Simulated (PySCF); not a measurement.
CHF2NOSi, SMILES O=C=N[SiH](F)F.

Geometry optimised at B3LYP-D3(BJ)/def2-SVP. The structure was generated by enumeration, and PubChem lists no compound with its InChIKey, so it may never have been made. Other conformers were not sampled.

Two levels are set side by side: TDA-PBE/def2-SVPD (PySCF) and TDA-B3LYP/def2-SVPD (PySCF). Vertical, same geometry. The lowest singlet is HOMO→LUMO 92 % with PBE and HOMO→LUMO 86 % with the other functional; states are paired by order. Differences are taken from unrounded values.

```json
[
 {"quantity": "lowest singlet excitation (eV)", "TDA-B3LYP": "7.21", "TDA-PBE": "6.93", "TDA-PBE minus TDA-B3LYP": "-0.29"},
 {"quantity": "lowest triplet excitation (TDA) (eV)", "TDA-B3LYP": "6.57", "TDA-PBE": "6.38", "TDA-PBE minus TDA-B3LYP": "-0.18"},
 {"quantity": "first bright state (f over 0.05) (eV)", "TDA-B3LYP": "9.08", "TDA-PBE": "8.34", "TDA-PBE minus TDA-B3LYP": "-0.74"},
 {"quantity": "its oscillator strength", "TDA-B3LYP": "0.59", "TDA-PBE": "0.39", "TDA-PBE minus TDA-B3LYP": "-0.20"}
]
```

Functionals without exact exchange tend to place singlet excitations lower, as here. Differences between two approximate levels are no errors against the true value.

Rough cost on one machine, each run with all the roots and properties that it gave: TDA-B3LYP against TDA-PBE within a factor of 2.
